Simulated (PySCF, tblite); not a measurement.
Isomers of C4H10O2SSi2, one GFN2-xTB conformer each. Single-point energies are computed at PBE0/pcSseg-1 (PySCF, gas phase, no added dispersion term), electronic only.

Question: Rank them by PBE0/pcSseg-1 energy, lowest first (kJ/mol).
A. `[CH3:1][S:2][Si@@H:3]1[C@H:4]([CH:5]=[O:6])[C@H:7]1[O:8][SiH3:9]` with C1–S2–Si3–C4 157°, Si3–C4–C5–O6 124°, C4–C7–O8–Si9 -74°
B. `[CH2:1]=[C:2]1[Si@@H:3]([OH:4])[C@@H:5]([SiH3:6])[CH2:7][S@:8]1=[O:9]` with C2–Si3–O4–H 68°, C1–C2–Si3–O4 58°, C2–Si3–C5–Si6 -87°, Si3–C5–C7–S8 -58°, C5–C7–S8–O9 -48°
C. `[CH2:1]=[CH:2][CH2:3][O:4][C:5](=[O:6])[SiH2:7][S:8][SiH3:9]` with C1–C2–C3–O4 0°, C2–C3–O4–C5 90°, C3–O4–C5–O6 2°, O4–C5–Si7–S8 -171°, C5–Si7–S8–Si9 -8°
D. `[CH3:1][S:2][Si@@H:3]1[C@H:4]([CH:5]=[O:6])[C@@H:7]1[O:8][SiH3:9]` with C1–S2–Si3–C4 60°, Si3–C4–C5–O6 -46°, C4–C7–O8–Si9 73°

Answer: C (0.0), D (80.9), A (82.7), B (114.8).

As drawn, the lowest has a C=O bond and a C(=O)–O unit, which the highest lacks; the highest has an O–H bond, an Si–O bond and an S=O bond, which the lowest lacks. Neighbours about 10 kJ/mol apart or less (CS[Si@@H]1[C@H](C=O)[C@@H]1O[SiH3] and CS[Si@@H]1[C@H](C=O)[C@H]1O[SiH3]) can change places with a better method, another conformer or zero-point energy. CS[Si@@H]1[C@H](C=O)[C@@H]1O[SiH3] and CS[Si@@H]1[C@H](C=O)[C@H]1O[SiH3] are stereoisomers, 1.8 kJ/mol apart in the conformers taken. GFN2-xTB itself gives, in the same order: 0.0, 56.5, 60.9, 81.1. Both levels put the same isomer lowest; measured from each level's own lowest isomer, the values differ by up to 33.7 kJ/mol (C=C1[Si@@H](O)[C@@H]([SiH3])C[S@]1=O: 81.1 against 114.8).

Which frontier levels, dipoles and rotational constants go with these structures?

```tsv
SMILES	HOMO (eV, PBE0/pcSseg-1)	LUMO (eV)	dipole (D)	A, B, C (MHz)
C=CCOC(=O)[SiH2]S[SiH3]	-7.25	-0.91	3.75	1844, 531.0, 465.2
CS[Si@@H]1[C@H](C=O)[C@@H]1O[SiH3]	-6.65	-0.86	2.51	1466, 721.4, 672.8
CS[Si@@H]1[C@H](C=O)[C@H]1O[SiH3]	-6.82	-0.92	4.54	1326, 558.6, 416.6
C=C1[Si@@H](O)[C@@H]([SiH3])C[S@]1=O	-7.04	-1.44	3.64	1256, 1153, 790.5
```

What happens when harmonic zero-point energies from GFN2-xTB frequencies are added?

```json
{"SMILES": "C=CCOC(=O)[SiH2]S[SiH3]", "ZPE (kJ/mol)": "331.3", "electronic (kJ/mol)": "0.0", "with ZPE (kJ/mol)": "0.0"}
{"SMILES": "CS[Si@@H]1[C@H](C=O)[C@@H]1O[SiH3]", "ZPE (kJ/mol)": "334.1", "electronic (kJ/mol)": "80.9", "with ZPE (kJ/mol)": "83.7"}
{"SMILES": "CS[Si@@H]1[C@H](C=O)[C@H]1O[SiH3]", "ZPE (kJ/mol)": "332.5", "electronic (kJ/mol)": "82.7", "with ZPE (kJ/mol)": "83.9"}
{"SMILES": "C=C1[Si@@H](O)[C@@H]([SiH3])C[S@]1=O", "ZPE (kJ/mol)": "336.6", "electronic (kJ/mol)": "114.8", "with ZPE (kJ/mol)": "120.1"}
```

The zero-point energies span 5.3 kJ/mol. The order is unchanged.

Wall times with 19 atoms in the input: PBE0/pcSseg-1 NMR shielding in PySCF (4 runs), 84 s to 1.9 min each. They ran on one thread of Arm Neoverse N1 or Intel Xeon at 2.7 GHz. Each time covers all that its run computed. The hosts were shared with other jobs, which can slow a run.
